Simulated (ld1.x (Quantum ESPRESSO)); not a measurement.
**Logarithmic derivatives: erbium, TM semilocal**

ld1.x (Quantum ESPRESSO) 7.5 input, shortened:

```
&input
   title='Er', zed=68., rel=1, dft='PZ', iswitch=3,
   config='[Xe] 4f12 5d0 6s2 6p0'
 /
 &inputp
   pseudotype=1, tm=.true., lloc=0,
   nlcc=.true., new_core_ps=.true., rcore=0.35
 /
4
5P  2  1   6.00   0.00  2.05  2.05  0.0
5D  3  2   0.00   0.00  0.65  0.65  0.0
4F  4  3  12.00   0.00  1.35  1.35  0.0
5S  1  0   2.00   0.00  1.35  1.35  0.0
 &test
   configts(1)='4f12 5s2 5p6 5d0 6s2 6p0'
 /
```

Occupied shells without a wave of their own: 6s. They enter only through the test configuration that unscreens the potential, and ld1.x also counts them in the model core charge.

The phase is arctan(r·u′/u) with u = r·R(r), unwrapped; energies in Ry, scanned from -6 to 5 Ry. A pole is an energy at which the radial function vanishes at the test radius. The pseudo phase is shifted by a multiple of π to meet the all-electron one at the reference energy, and phase errors are pseudo minus all-electron; the curves can meet again beyond the range given. Levels narrower than the energy grid can be missing from the lists of poles.

Problem. For each channel, where are the poles, and over which energies does the pseudopotential scatter like the atom?

Solution.

```json
{"channel": "s", "radius (bohr)": "2.25", "reference energy (Ry)": "-3.82", "poles, all-electron": "-3.52", "poles, pseudo": "-3.52", "unbroken range about the reference energy with phases within 0.05 rad": "below 0.7", "phase error 1 Ry above the reference energy (rad)": "-0.001"}
{"channel": "p", "radius (bohr)": "2.25", "reference energy (Ry)": "-1.95", "poles, all-electron": "-1.26", "poles, pseudo": "-1.27", "unbroken range about the reference energy with phases within 0.05 rad": "below 1.2", "phase error 1 Ry above the reference energy (rad)": "-0.004"}
{"channel": "d", "radius (bohr)": "2.25", "reference energy (Ry)": "-0.08", "poles, all-electron": "2.02", "poles, pseudo": "2.00", "unbroken range about the reference energy with phases within 0.05 rad": "below 4.8", "phase error 1 Ry above the reference energy (rad)": "-0.001"}
{"channel": "f", "radius (bohr)": "2.25", "reference energy (Ry)": "-0.25", "poles, all-electron": "-0.15", "poles, pseudo": "-0.15", "unbroken range about the reference energy with phases within 0.05 rad": "below 1.8", "phase error 1 Ry above the reference energy (rad)": "+0.010"}
```

The ghost test of this file was not conclusive. ld1.x takes every shell without a wave as core, so the model core holds the 6s electrons as well and exchange and correlation see them twice. This cancels in the reference configuration, but the file is broken for other ones, and its errors say nothing about a proper core correction. The 5d radius (0.65 bohr) lies inside the outermost node of the all-electron wave (0.73 bohr), which a nodeless pseudo-wave cannot match soundly.

Phases in the s channel:

```tsv
E (Ry)	all-electron	pseudo
-6.00	1.334	1.333
-5.74	1.320	1.320
-5.48	1.303	1.303
-5.22	1.280	1.280
-4.96	1.246	1.245
-4.70	1.188	1.187
-4.44	1.063	1.062
-4.18	0.594	0.592
-3.92	-1.047	-1.048
-3.66	-1.492	-1.492
-3.40	-1.616	-1.616
-3.14	-1.676	-1.676
-2.88	-1.714	-1.715
-2.62	-1.743	-1.744
-2.36	-1.768	-1.769
-2.10	-1.791	-1.792
-1.84	-1.813	-1.815
-1.58	-1.837	-1.839
-1.32	-1.862	-1.865
-1.06	-1.891	-1.894
-0.80	-1.923	-1.929
-0.54	-1.962	-1.970
-0.28	-2.010	-2.020
-0.02	-2.071	-2.086
0.24	-2.151	-2.173
0.50	-2.260	-2.295
0.76	-2.414	-2.472
1.02	-2.638	-2.731
1.28	-2.950	-3.085
1.54	-3.325	-3.476
1.80	-3.675	-3.807
2.06	-3.941	-4.042
2.32	-4.125	-4.202
2.58	-4.253	-4.313
2.84	-4.345	-4.394
3.10	-4.413	-4.454
3.36	-4.465	-4.501
3.62	-4.507	-4.539
3.88	-4.541	-4.570
4.14	-4.569	-4.596
4.40	-4.593	-4.619
4.66	-4.614	-4.639
4.92	-4.632	-4.657
```

Time and hardware: the calculation behind this needed 3.6 s of wall time on one thread (processor not recorded).
